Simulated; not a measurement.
Results at the PBE0-D4/def2-TZVP geometry: LUMO energy (PBE/def2-TZVPP) -0.67 eV; HOMO–LUMO gap (B3LYP/def2-TZVPP) 7.25 eV; HOMO–LUMO gap (PBE0/def2-TZVPP) 7.72 eV.

Each molecule was computed in one conformer, which needn't be the lowest.

(1) Which molecule gave them?
A. `CCCOCC`
B. `CC(O)C(=O)OC(C(F)(F)F)C(F)(F)F`
C. `C=CCCCC`
D. `C/C=C(\C)CC`

Results:

(1) C. The others give `CC(O)C(=O)OC(C(F)(F)F)C(F)(F)F`: -1.86, 7.12, 7.67; `C/C=C(\C)CC`: -0.22, 6.94, 7.39; `CCCOCC`: 0.51, 7.96, 8.52.

B3LYP here is the variant with VWN-RPA as its local correlation; programs differ in this.

Wall times of runs on species here: PBE0-D4/def2-TZVP relaxation (4 runs), 17 to 59 s each. They ran on one NVIDIA H100 GPU, with 2 to 11 threads of AMD EPYC 7R13 (where recorded). Some shared hosts and GPUs; development build.
